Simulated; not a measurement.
Start from `C[C@H]1O[C@@H]1Br` and change one atom or group to get `C[C@H]1O[C@@H]1[SbH2]`.

PBE0-D4/def2-TZVP geometries, multiplicity 1.

Elements past krypton have def2 core potentials. Scalar relativity is left out up to krypton. Spin–orbit coupling is left out; it splits and shifts lone-pair levels of the heavy atoms by tenths of an eV.

| property | `C[C@H]1O[C@@H]1Br` |
| --- | --- |
| HOMO energy (PBE/def2-TZVPP) / eV | -6.56 |
| LUMO energy (ωB97M-V/def2-TZVPP) / eV | 2.10 |
| size of the dipole moment (ωB97M-V/def2-TZVPP) / D | 2.60 |
| size of the dipole moment (PBE/def2-TZVPP) / D | 2.53 |
| size of the dipole moment (B3LYP/def2-TZVPP) / D | 2.61 |
| LUMO energy (PBE0/def2-TZVPP) / eV | 0.09 |

(1) What does the change do to each property? (Estimate.)

Results:

(1) The calculation gave: 
```csv
property,`C[C@H]1O[C@@H]1[SbH2]`,shift
HOMO energy (PBE/def2-TZVPP) / eV,-5.85,0.71
LUMO energy (ωB97M-V/def2-TZVPP) / eV,1.24,-0.86
size of the dipole moment (ωB97M-V/def2-TZVPP) / D,1.63,-0.97
size of the dipole moment (PBE/def2-TZVPP) / D,1.52,-1.01
size of the dipole moment (B3LYP/def2-TZVPP) / D,1.57,-1.04
LUMO energy (PBE0/def2-TZVPP) / eV,-0.38,-0.47
```

With PBE0 the HOMO rises by 0.84 eV and the LUMO falls by 0.47 eV, so the gap narrows by about 1.31 eV. PBE moves the HOMO by 0.71 eV and ωB97M-V by 0.98 eV. Dipoles are sizes alone; their direction can turn.

Positive LUMOs are unbound, so they and the gaps depend on the basis.

B3LYP here is the variant with VWN-RPA as its local correlation; programs differ in this.

Wall times of runs on species here (10 to 12 atoms): PBE0-D4/def2-TZVPP single point (2 runs), 1.2 to 3.8 s each; B97M-V/def2-TZVPP single point, 3.3 s; wB97M-V/def2-TZVPP single point (2 runs), 4.3 to 14 s each; PBE0-D4/def2-TZVP relaxation (2 runs), 11 to 35 s each; PBE0-D4/def2-TZVP vibrational analysis, 62 s. They ran on 4 threads of AMD EPYC 9R45 or Arm Neoverse V2. The hosts were shared, and the program was a development build.
